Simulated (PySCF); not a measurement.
**A failing input for I2Pd**

```python
from pyscf import gto, scf

mol = gto.M(
    atom='Pd 0 0 0; I 2.5346 0 0; I -2.5346 0 0',
    basis='lanl2dz',
    charge=0,
    spin=2,
    verbose=4,
)
mf = scf.UHF(mol)
mf.level_shift = 0.3
mf.kernel()
mf.nuc_grad_method().kernel()
mf.dip_moment()
print('orbital energies (hartree):', [e[max(0, n-3):n+3].round(4) for e, n in zip(mf.mo_energy, mol.nelec)])
```

```bash
$ OMP_NUM_THREADS=1 python input.py
```

The log, shortened:

```
PySCF version 2.14.0

[INPUT] Symbol           X                Y                Z      unit          X                Y                Z       unit  Magmom
[INPUT]  1 Pd     0.000000000000   0.000000000000   0.000000000000 AA    0.000000000000   0.000000000000   0.000000000000 Bohr   0.0
[INPUT]  2 I      2.534600000000   0.000000000000   0.000000000000 AA    4.789699835323   0.000000000000   0.000000000000 Bohr   0.0
[INPUT]  3 I     -2.534600000000   0.000000000000   0.000000000000 AA   -4.789699835323   0.000000000000   0.000000000000 Bohr   0.0

nuclear repulsion = 1311.25127167327
number of shells = 15
number of NR pGTOs = 67
number of NR cGTOs = 38
basis = lanl2dz
ecp = {}

WARN: ECP not specified. The basis set lanl2dz include an ECP. Recommended ECP: LANL2DZ.

******** <class 'pyscf.scf.uhf.UHF'> ********
method = UHF
initial guess = minao
damping factor = 0
level_shift factor = 0.3
DIIS = <class 'pyscf.scf.diis.CDIIS'>
SCF conv_tol = 1e-09
SCF max_cycles = 50
number electrons alpha = 77  beta = 75
init E= -427.346723734967
RuntimeError: Failed to assign mo_occ. nelec (77, 75) > Nmo (38)
```

Task: Which setting is at fault, why, and what does a mended input give?

Result: The core potential (off): this valence basis has no functions for the core electrons, which the core potential should remove. With this edit
```diff
+     ecp={'Pd': 'lanl2dz', 'I': 'lanl2dz'},
```
the run finishes: E(SCF) = -148.231998 Eh, ⟨S²⟩ = 2.027, μ(SCF) = 0.00 D.

No search for the lowest solution was made, and open d or f shells often end in a higher one.
